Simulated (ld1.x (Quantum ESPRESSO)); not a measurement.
LDA (PZ) TM dataset for Ca, scalar-relativistic all-electron reference.

ld1.x (Quantum ESPRESSO) 7.5 was run on this input:

```
&input
   title='Ca', zed=20., rel=1, dft='PZ', iswitch=3,
   config='[Ar] 3d0 4s2 4p0',
   nld=3, rlderiv=4.55, eminld=-2.0, emaxld=5.0, deld=0.02
 /
 &inputp
   pseudotype=2, tm=.true., lloc=-1, rcloc=1.95,
   nlcc=.false.,
   file_pseudopw='Ca.UPF', file_wfcaegen='ae.wfc', file_wfcncgen='nc.wfc', file_beta='beta', file_chi='chi'
 /
3
4S  1  0   2.00   0.00  3.15  3.15  0.0
4P  2  1   0.00   0.00  4.20  4.20  0.0
3D  3  2   0.00   0.00  1.90  1.90  0.0
 &test
   configts(1)='3d0 4s2 4p0'
 /
```

Command:

```bash
ld1.x < Ca.in > Ca.out
```

The program printed (shortened: banner, matrices, multipoles, cross overlaps and the repeated all-electron block are left out):

```
Program LD1 v.7.5
     --------------------------- All-electron run ----------------------------

     Ca
     scalar relativistic calculation

     atomic number is 20.00
     dft =PZ   lsd =0 sic =0 latt =0  beta=0.20 tr2=1.0E-14
     Exchange-correlation= PZ
                           (   1   1   0   0   0   0   0)
     mesh =1169 r(mesh) =  99.90979 a.u. xmin = -7.00 dx = 0.01250
     1 Ry =  13.60569312 eV, c = 137.03599908

     n l     nl                  e(Ry)          e(Ha)          e(eV)
     1 0     1S 1( 2.00)      -289.4392      -144.7196     -3938.0213
     2 0     2S 1( 2.00)       -30.3638       -15.1819      -413.1205
     2 1     2P 1( 6.00)       -24.5916       -12.2958      -334.5861
     3 0     3S 1( 2.00)        -3.4414        -1.7207       -46.8227
     3 1     3P 1( 6.00)        -2.0563        -1.0281       -27.9772
     3 2     3D 1( 0.00)        -0.1567        -0.0783        -2.1319
     4 0     4S 1( 2.00)        -0.2844        -0.1422        -3.8688
     4 1     4P 1( 0.00)        -0.1059        -0.0530        -1.4413

     final scf error:  8.2E-15 reached in  23 iterations

     Etot =   -1357.377839 Ry,    -678.688920 Ha,  -18468.066335 eV

     Ekin =    1365.740427 Ry,     682.870214 Ha,   18581.845137 eV
     Encl =   -3227.098471 Ry,   -1613.549235 Ha,  -43906.911472 eV
     Eh   =     572.580625 Ry,     286.290313 Ha,    7790.356278 eV
     Exc  =     -68.600421 Ry,     -34.300211 Ha,    -933.356278 eV

     normalization and overlap integrals

     s(1S/1S) =  1.000000  <r> =   0.0770  <r2> =    0.0080  r(max) =   0.0506
     s(2S/2S) =  1.000000  <r> =   0.3655  <r2> =    0.1583  r(max) =   0.3025
     s(2P/2P) =  1.000000  <r> =   0.3284  <r2> =    0.1335  r(max) =   0.2477
     s(3S/3S) =  1.000000  <r> =   1.1584  <r2> =    1.5516  r(max) =   0.9918
     s(3P/3P) =  1.000000  <r> =   1.2740  <r2> =    1.9199  r(max) =   1.0427
     s(3D/3D) =  1.000000  <r> =   2.3275  <r2> =    7.5803  r(max) =   1.2895
     s(4S/4S) =  1.000000  <r> =   3.9719  <r2> =   18.1334  r(max) =   3.3343
     s(4P/4P) =  1.000000  <r> =   5.3404  <r2> =   33.1686  r(max) =   4.3897

     ------------------------ End of All-electron run ------------------------

     --------------------- Generating NC pseudopotential ---------------------

      Generating local potential from pseudized AE potential:
      Matching radius rcloc =   1.9500

      Local pseudo, rcloc= 1.972 Estimated cut-off energy=     6.31 Ry

      Wfc   4S  rcut= 3.172  Using Troullier-Martins method

      Wfc   4P  rcut= 4.176  Using Troullier-Martins method

      Wfc   3D  rcut= 1.924  Using Troullier-Martins method

     ------------------- End of pseudopotential generation -------------------

     Computing logarithmic derivative in   4.52916
     Computing logarithmic derivative in   4.52916
     Computing the partial wave expansion
     R is outside the sphere for l=    0 j= 0.00
     R is outside the sphere for l=    1 j= 0.00
     R is outside the sphere for l=    2 j= 0.00

     ---------------------- Testing the pseudopotential ----------------------

     Ca
     scalar relativistic calculation

     atomic number is 20.00   valence charge is  2.00
     dft =PZ   lsd =0 sic =0 latt =0  beta=0.20 tr2=1.0E-14
     mesh =1169 r(mesh) =  99.90979 xmin = -7.00 dx = 0.01250

     n l     nl             e AE (Ry)        e PS (Ry)    De AE-PS (Ry)
     3 2     3D   1( 0.00)       -0.15669       -0.15669       -0.00000
     1 0     4S   1( 2.00)       -0.28435       -0.28435        0.00000
     2 1     4P   1( 0.00)       -0.10593       -0.10593        0.00000

     eps = 6.1E-18  iter =  4

     Etot =   -1357.377839 Ry,    -678.688920 Ha,  -18468.066335 eV
     Etotps =    -1.321572 Ry,      -0.660786 Ha,     -17.980900 eV

     Ekin =       0.326200 Ry,       0.163100 Ha,       4.438182 eV
     Encl =      -2.480565 Ry,      -1.240283 Ha,     -33.749810 eV
     Ehrt =       0.906539 Ry,       0.453269 Ha,      12.334085 eV
     Ecxc =      -0.512781 Ry,      -0.256391 Ha,      -6.976742 eV
     Epseu=       0.439036 Ry,       0.219518 Ha,       5.973384 eV

     ---------------------- End of pseudopotential test ----------------------
```

Note: ghost state, extra bound levels that the all-electron valence spectrum of the same l lacks: s at -20.2 eV. A true bound ghost makes a file unfit for plane-wave use.

Generation and configuration tests took about 2 s on one core of a shared server CPU.

Transferability test of the new file with ld1.x, input:

```
&input
   title='Ca', zed=20., rel=1, dft='PZ', iswitch=2,
   config='[Ar] 3d0 4s2 4p0'
 /
 &test
   file_pseudo='Ca.UPF', nconf=10,
   configts(1)='3d0 4s2 4p0',
   configts(2)='3d0 4s1 4p0',
   configts(3)='3d0 4s1.5 4p0',
   configts(4)='3d0 4s1 4p1',
   configts(5)='3d0 4s0 4p2',
   configts(6)='3d0 4s0 4p1',
   configts(7)='3d1 4s0 4p0',
   configts(8)='3d0.5 4s1.5 4p0',
   configts(9)='3d0 4s1 4p0', lsdts(9)=1,
   configts(10)='3d0 4s1.5 4p0', lsdts(10)=1
 /
```

```bash
ld1.x < Ca.test.in > Ca.test.out
```

Pseudopotential blocks of its output, shortened (energy terms left out):

```
     ---------------------- Testing the pseudopotential ----------------------

     n l     nl             e AE (Ry)        e PS (Ry)    De AE-PS (Ry)
     3 2     3D   1( 0.00)       -0.15669       -0.15669       -0.00000
     1 0     4S   1( 2.00)       -0.28435       -0.28435        0.00000
     2 1     4P   1( 0.00)       -0.10593       -0.10593        0.00000

     eps = 5.7E-17  iter =  4

     Etot =   -1357.377839 Ry,    -678.688920 Ha,  -18468.066335 eV
     Etotps =    -1.321572 Ry,      -0.660786 Ha,     -17.980901 eV

     ---------------------- End of pseudopotential test ----------------------

          ---------------------- Testing the pseudopotential ----------------------

     n l     nl             e AE (Ry)        e PS (Ry)    De AE-PS (Ry)
     3 2     3D   1( 0.00)       -0.63113       -0.60743       -0.02370  !
     1 0     4S   1( 1.00)       -0.67432       -0.66767       -0.00665  !
     2 1     4P   1( 0.00)       -0.44581       -0.44375       -0.00207

     eps = 1.9E-16  iter =  7

     Etot =   -1356.902836 Ry,    -678.451418 Ha,  -18461.603590 eV
     Etotps =    -0.848718 Ry,      -0.424359 Ha,     -11.547394 eV
     dEtot_ae =       0.475003 Ry
     dEtot_ps =       0.472854 Ry,   Delta E=       0.002149 Ry

     ---------------------- End of pseudopotential test ----------------------

          ---------------------- Testing the pseudopotential ----------------------

     n l     nl             e AE (Ry)        e PS (Ry)    De AE-PS (Ry)
     3 2     3D   1( 0.00)       -0.38154       -0.37410       -0.00744  !
     1 0     4S   1( 1.50)       -0.47286       -0.47124       -0.00161
     2 1     4P   1( 0.00)       -0.26858       -0.26825       -0.00033

     eps = 4.8E-17  iter =  7

     Etot =   -1357.189200 Ry,    -678.594600 Ha,  -18465.499769 eV
     Etotps =    -1.133238 Ry,      -0.566619 Ha,     -15.418491 eV
     dEtot_ae =       0.188639 Ry
     dEtot_ps =       0.188334 Ry,   Delta E=       0.000305 Ry

     ---------------------- End of pseudopotential test ----------------------

          ---------------------- Testing the pseudopotential ----------------------

     n l     nl             e AE (Ry)        e PS (Ry)    De AE-PS (Ry)
     3 2     3D   1( 0.00)       -0.23766       -0.22403       -0.01363  !
     1 0     4S   1( 1.00)       -0.33429       -0.33180       -0.00250
     2 1     4P   1( 1.00)       -0.14617       -0.14582       -0.00035

     eps = 7.4E-15  iter = 12

     Etot =   -1357.194755 Ry,    -678.597378 Ha,  -18465.575351 eV
     Etotps =    -1.139432 Ry,      -0.569716 Ha,     -15.502765 eV
     dEtot_ae =       0.183084 Ry
     dEtot_ps =       0.182140 Ry,   Delta E=       0.000944 Ry

     ---------------------- End of pseudopotential test ----------------------

          ---------------------- Testing the pseudopotential ----------------------

     n l     nl             e AE (Ry)        e PS (Ry)    De AE-PS (Ry)
     3 2     3D   1( 0.00)       -0.31148       -0.27574       -0.03574  !
     1 0     4S   1( 0.00)       -0.37607       -0.36809       -0.00799  !
     2 1     4P   1( 2.00)       -0.17839       -0.17669       -0.00170

     eps = 3.9E-16  iter = 12

     Etot =   -1357.001748 Ry,    -678.500874 Ha,  -18462.949349 eV
     Etotps =    -0.950420 Ry,      -0.475210 Ha,     -12.931123 eV
     dEtot_ae =       0.376092 Ry
     dEtot_ps =       0.371152 Ry,   Delta E=       0.004940 Ry

     ---------------------- End of pseudopotential test ----------------------

          ---------------------- Testing the pseudopotential ----------------------

     n l     nl             e AE (Ry)        e PS (Ry)    De AE-PS (Ry)
     3 2     3D   1( 0.00)       -0.70554       -0.65724       -0.04829  !
     1 0     4S   1( 0.00)       -0.71814       -0.69840       -0.01973  !
     2 1     4P   1( 1.00)       -0.48713       -0.47837       -0.00877  !

     eps = 8.6E-16  iter = 12

     Etot =   -1356.673370 Ry,    -678.336685 Ha,  -18458.481537 eV
     Etotps =    -0.626659 Ry,      -0.313329 Ha,      -8.526128 eV
     dEtot_ae =       0.704470 Ry
     dEtot_ps =       0.694913 Ry,   Delta E=       0.009557 Ry

     ---------------------- End of pseudopotential test ----------------------

          ---------------------- Testing the pseudopotential ----------------------

     n l     nl             e AE (Ry)        e PS (Ry)    De AE-PS (Ry)
     3 2     3D   1( 1.00)       -0.43084       -0.47270        0.04186  !
     1 0     4S   1( 0.00)       -0.57138       -0.53598       -0.03540  !
     2 1     4P   1( 0.00)       -0.36585       -0.33913       -0.02672  !

     eps = 8.6E-15  iter = 12

     Etot =   -1356.804605 Ry,    -678.402303 Ha,  -18460.267087 eV
     Etotps =    -0.816557 Ry,      -0.408278 Ha,     -11.109823 eV
     dEtot_ae =       0.573234 Ry
     dEtot_ps =       0.505015 Ry,   Delta E=       0.068219 Ry

     ---------------------- End of pseudopotential test ----------------------

          ---------------------- Testing the pseudopotential ----------------------

     n l     nl             e AE (Ry)        e PS (Ry)    De AE-PS (Ry)
     3 2     3D   1( 0.50)       -0.09157       -0.13653        0.04496  !
     1 0     4S   1( 1.50)       -0.26012       -0.25232       -0.00780  !
     2 1     4P   1( 0.00)       -0.09447       -0.08953       -0.00495

     eps = 8.6E-15  iter = 15

     Etot =   -1357.302703 Ry,    -678.651352 Ha,  -18467.044056 eV
     Etotps =    -1.266415 Ry,      -0.633208 Ha,     -17.230456 eV
     dEtot_ae =       0.075136 Ry
     dEtot_ps =       0.055157 Ry,   Delta E=       0.019979 Ry

     ---------------------- End of pseudopotential test ----------------------

          ---------------------- Testing the pseudopotential ----------------------

     n l     nl             e AE (Ry)        e PS (Ry)    De AE-PS (Ry)
     3 2     3D   1( 0.00)       -0.64085       -0.63722       -0.00363
     1 0     4S   1( 1.00)       -0.69764       -0.69667       -0.00097
     2 1     4P   1( 0.00)       -0.46547       -0.46594        0.00047
     3 2     3D   2( 0.00)       -0.61021       -0.49516       -0.11505  !
     1 0     4S   2( 0.00)       -0.62566       -0.56286       -0.06279  !
     2 1     4P   2( 0.00)       -0.40033       -0.36408       -0.03626  !

     eps = 6.5E-16  iter =  7

     Etot =   -1356.918114 Ry,    -678.459057 Ha,  -18461.811458 eV
     Etotps =    -0.869916 Ry,      -0.434958 Ha,     -11.835807 eV
     dEtot_ae =       0.459725 Ry
     dEtot_ps =       0.451656 Ry,   Delta E=       0.008069 Ry

     ---------------------- End of pseudopotential test ----------------------

          ---------------------- Testing the pseudopotential ----------------------

     n l     nl             e AE (Ry)        e PS (Ry)    De AE-PS (Ry)
     3 2     3D   1( 0.00)       -0.38666       -0.38741        0.00074
     1 0     4S   1( 1.00)       -0.48307       -0.48373        0.00066
     2 1     4P   1( 0.00)       -0.27671       -0.27737        0.00067
     3 2     3D   2( 0.00)       -0.37464       -0.35661       -0.01803  !
     1 0     4S   2( 0.50)       -0.46033       -0.45530       -0.00502  !
     2 1     4P   2( 0.00)       -0.25853       -0.25660       -0.00193

     eps = 6.1E-15  iter = 12

     Etot =   -1357.192021 Ry,    -678.596011 Ha,  -18465.538150 eV
     Etotps =    -1.136755 Ry,      -0.568378 Ha,     -15.466346 eV
     dEtot_ae =       0.185818 Ry
     dEtot_ps =       0.184816 Ry,   Delta E=       0.001002 Ry

     ---------------------- End of pseudopotential test ----------------------
```
